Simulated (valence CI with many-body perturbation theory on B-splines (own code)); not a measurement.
## E1 line list for Es⁹¹⁺

Computed by configuration interaction combined with many-body perturbation theory (CI+MBPT): six valence electrons over a frozen Dirac-Fock core [He], radial functions for each j: 9 s, 9 p, 8 d, 6 f, 3 g, 1 h, with the one-electron correlation potential Σ1, the two-electron term Σ2, the three-electron term Σ3, Breit, model QED; selected CI, second order for the rest, scaled by the run's own slope (own B-spline code, finite nucleus).

The last digits are not significant, and no measured levels were compared; by estimate large intervals hold to a few tenths of a per cent, small ones and those within an open d or f shell to about a per cent. Among the levels kept, up to 1900 cm⁻¹ of a level comes from second order outside the variational space, and about a tenth of that is noise between levels of different J, which matters for small intervals.

Lines 1 to 50 of 219 in falling wavelength, among levels below 22063 eV, chosen from the strongest by gf and those to the six lowest levels. Wavelengths and rates use the calculated energies. Electric multipoles are in the length gauge with retardation, E1 and E2 with the static RPA response of the core. Weak lines are less certain than strong ones. Lines between different terms over intervals too small for the method are left out, as are lines whose strength nearly cancels. The highest levels of a list are the least certain.

Levels are named by their leading jj configuration (3d3/2^4 stands for four electrons in 3d with j = 3/2), which in mixed levels can hold well under half, so a name can repeat and another be missing. Letters in brackets count levels of one name in rising energy.

```csv
λ vac (Å),Upper,Lower,A (s⁻¹),S (a.u.)
119.0,(2s^2 2p1/2^2 2p3/2 3d3/2) J=1,(2s^2 2p1/2^2 2p3/2 3p3/2) J=0,2.56e+08,6.40e-04
96.65,(2s^2 2p1/2^2 2p3/2 3d3/2) J=2,(2s^2 2p1/2^2 2p3/2 3p3/2) J=2,5.22e+08,1.16e-03
90.19,(2s 2p1/2^2 2p3/2^2 3p1/2) J=1 [a],(2s 2p1/2^2 2p3/2^2 3s) J=0,3.61e+09,3.92e-03
89.88,(2s^2 2p1/2^2 2p3/2 3d3/2) J=3,(2s^2 2p1/2^2 2p3/2 3p3/2) J=2,2.58e+08,6.46e-04
85.24,(2s^2 2p1/2^2 2p3/2 3d3/2) J=1,(2s^2 2p1/2^2 2p3/2 3p3/2) J=2,1.18e+09,1.08e-03
78.64,(2s 2p1/2^2 2p3/2^2 3p1/2) J=3,(2s 2p1/2^2 2p3/2^2 3s) J=2 [a],9.16e+09,1.54e-02
77.14,(2s 2p1/2^2 2p3/2^2 3p1/2) J=2 [a],(2s 2p1/2^2 2p3/2^2 3s) J=2 [a],3.74e+09,4.24e-03
76.74,(2s^2 2p1/2 2p3/2^2 3p1/2) J=2 [a],(2s^2 2p1/2 2p3/2^2 3s) J=2 [b],5.58e+08,6.22e-04
72.16,(2s^2 2p1/2^2 2p3/2 3d3/2) J=2,(2s^2 2p1/2^2 2p3/2 3p3/2) J=1,1.36e+09,1.26e-03
71.91,(2s^2 2p1/2 2p3/2^2 3p1/2) J=1 [a],(2s^2 2p1/2 2p3/2^2 3s) J=1 [a],3.66e+09,2.02e-03
71.64,(2s^2 2p1/2 2p3/2^2 3p1/2) J=3,(2s^2 2p1/2 2p3/2^2 3s) J=2 [b],1.23e+10,1.56e-02
71.42,(2s^2 2p1/2^2 2p3/2 3d3/2) J=2,(2s^2 2p1/2^2 2p3/2 3p3/2) J=3,1.07e+09,9.59e-04
70.16,(2s 2p1/2^2 2p3/2^2 3p1/2) J=1 [b],(2s 2p1/2^2 2p3/2^2 3s) J=2 [b],1.95e+10,9.98e-03
70.09,(2s^2 2p1/2 2p3/2^2 3p1/2) J=2 [a],(2s^2 2p1/2 2p3/2^2 3s) J=3,5.53e+09,4.70e-03
69.91,(2s 2p1/2^2 2p3/2^2 3p1/2) J=2 [b],(2s 2p1/2^2 2p3/2^2 3s) J=2 [b],1.19e+10,1.00e-02
69.47,(2s^2 2p1/2 2p3/2^2 3p1/2) J=2 [a],(2s^2 2p1/2 2p3/2^2 3s) J=1 [a],8.61e+09,7.13e-03
68.19,(2s^2 2p1/2 2p3/2^2 3p1/2) J=1 [b],(2s^2 2p1/2 2p3/2^2 3s) J=1 [b],1.73e+10,8.14e-03
67.65,(2s^2 2p1/2^2 2p3/2 3d3/2) J=3,(2s^2 2p1/2^2 2p3/2 3p3/2) J=3,3.98e+09,4.26e-03
67.15,(2s^2 2p1/2 2p3/2^2 3p1/2) J=1 [b],(2s^2 2p1/2 2p3/2^2 3s) J=0,9.20e+09,4.12e-03
66.96,(2s^2 2p1/2^2 2p3/2 3p1/2) J=2,(2s^2 2p1/2^2 2p3/2 3s) J=1,1.40e+10,1.04e-02
66.68,(2s^2 2p1/2^2 2p3/2 3p1/2) J=1,(2s^2 2p1/2^2 2p3/2 3s) J=1,4.89e+09,2.15e-03
65.81,(2s^2 2p1/2 2p3/2^2 3p1/2) J=3,(2s^2 2p1/2 2p3/2^2 3s) J=3,1.29e+10,1.27e-02
65.60,(2s^2 2p1/2^2 2p3/2 3d3/2) J=1,(2s^2 2p1/2^2 2p3/2 3p3/2) J=1,8.20e+08,3.43e-04
65.15,(2s 2p1/2^2 2p3/2^2 3p1/2) J=1 [b],(2s 2p1/2^2 2p3/2^2 3s) J=1 [b],5.22e+09,2.14e-03
65.07,(2s^2 2p1/2 2p3/2^2 3p1/2) J=1 [a],(2s^2 2p1/2 2p3/2^2 3s) J=2 [a],2.46e+10,1.00e-02
64.92,(2s 2p1/2^2 2p3/2^2 3p1/2) J=2 [b],(2s 2p1/2^2 2p3/2^2 3s) J=1 [b],1.59e+10,1.07e-02
63.07,(2s^2 2p1/2 2p3/2^2 3p1/2) J=2 [a],(2s^2 2p1/2 2p3/2^2 3s) J=2 [a],1.29e+10,8.00e-03
62.32,(2s^2 2p1/2^2 2p3/2 3p1/2) J=2,(2s^2 2p1/2^2 2p3/2 3s) J=2,1.78e+10,1.06e-02
62.07,(2s^2 2p1/2^2 2p3/2 3p1/2) J=1,(2s^2 2p1/2^2 2p3/2 3s) J=2,2.95e+10,1.04e-02
62.03,(2s 2p1/2^2 2p3/2^2 3p1/2) J=1 [a],(2s 2p1/2^2 2p3/2^2 3s) J=1 [a],2.46e+10,8.68e-03
61.94,(2s^2 2p1/2^2 2p3/2 3d3/2) J=0,(2s^2 2p1/2^2 2p3/2 3p3/2) J=1,6.01e+09,7.04e-04
60.90,(2s 2p1/2^2 2p3/2^2 3p1/2) J=0,(2s 2p1/2^2 2p3/2^2 3s) J=1 [a],3.82e+10,4.26e-03
60.03,(2s 2p1/2^2 2p3/2^2 3p1/2) J=3,(2s 2p1/2^2 2p3/2^2 3s) J=3,1.84e+10,1.37e-02
59.58,(2s^2 2p1/2 2p3/2^2 3p1/2) J=3,(2s^2 2p1/2 2p3/2^2 3s) J=2 [a],4.41e+08,3.22e-04
59.15,(2s 2p1/2^2 2p3/2^2 3p1/2) J=2 [a],(2s 2p1/2^2 2p3/2^2 3s) J=3,3.28e+10,1.67e-02
49.00,(2s^2 2p1/2 2p3/2^2 3p1/2) J=2 [b],(2s^2 2p1/2 2p3/2^2 3s) J=2 [b],1.52e+10,4.42e-03
46.29,(2s^2 2p1/2 2p3/2^2 3p1/2) J=0,(2s^2 2p1/2 2p3/2^2 3s) J=1 [b],9.23e+10,4.52e-03
46.21,(2s^2 2p1/2 2p3/2^2 3p1/2) J=2 [b],(2s^2 2p1/2 2p3/2^2 3s) J=3,4.99e+10,1.21e-02
45.94,(2s^2 2p1/2 2p3/2^2 3p1/2) J=2 [b],(2s^2 2p1/2 2p3/2^2 3s) J=1 [a],1.46e+10,3.50e-03
43.05,(2s^2 2p1/2 2p3/2^2 3p1/2) J=2 [b],(2s^2 2p1/2 2p3/2^2 3s) J=2 [a],1.29e+10,2.55e-03
38.22,(2s 2p1/2^2 2p3/2^2 3p1/2) J=1 [b],(2s 2p1/2^2 2p3/2^2 3s) J=2 [a],5.71e+09,4.71e-04
38.14,(2s 2p1/2^2 2p3/2^2 3p1/2) J=2 [b],(2s 2p1/2^2 2p3/2^2 3s) J=2 [a],3.56e+09,4.87e-04
25.40,(2s 2p1/2^2 2p3/2^2 3p1/2) J=3,(2s^2 2p1/2 2p3/2^2 3p1/2) J=2 [b],2.40e+10,1.36e-03
25.24,(2s 2p1/2^2 2p3/2^2 3p1/2) J=2 [a],(2s^2 2p1/2 2p3/2^2 3p1/2) J=2 [b],1.53e+10,6.05e-04
24.51,(2s^2 2p1/2^2 2p3/2 3d5/2) J=2,(2s^2 2p1/2^2 2p3/2 3p3/2) J=2,2.18e+11,7.91e-03
24.50,(2s^2 2p1/2^2 2p3/2 3d5/2) J=1,(2s^2 2p1/2^2 2p3/2 3p3/2) J=0,3.12e+11,6.79e-03
23.60,(2s^2 2p1/2^2 2p3/2 3d5/2) J=3,(2s^2 2p1/2^2 2p3/2 3p3/2) J=2,5.61e+11,2.55e-02
23.23,(2s^2 2p1/2^2 2p3/2 3d5/2) J=4,(2s^2 2p1/2^2 2p3/2 3p3/2) J=3,7.23e+11,4.03e-02
22.65,(2s^2 2p1/2^2 2p3/2 3d5/2) J=1,(2s^2 2p1/2^2 2p3/2 3p3/2) J=2,3.76e+10,6.47e-04
22.57,(2s^2 2p1/2^2 2p3/2 3d5/2) J=2,(2s^2 2p1/2^2 2p3/2 3p3/2) J=1,4.91e+11,1.39e-02
```

Run time: the calculation behind this took 4.7 min of wall time on one thread of Intel Xeon at 2.3 GHz. The host was shared with other jobs.
